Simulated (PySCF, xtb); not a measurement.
hexa-1,5-dien-3-yne (C₆H₆), SMILES C(C=C)#CC=C.

GFN2-xTB (xtb) at its own geometry gives an orbital gap of 4.07 eV and a dipole moment of 0.12 D.

Coordinates come from a PBE0-D3(BJ)/def2-SVP optimisation.

Q: What does PBE/def2-TZVP (PySCF) give? (Estimate from the structure and the level; the computed values follow.)

A: gap 3.18 eV (levels -5.61 and -2.43 eV), dipole 0.07 D.
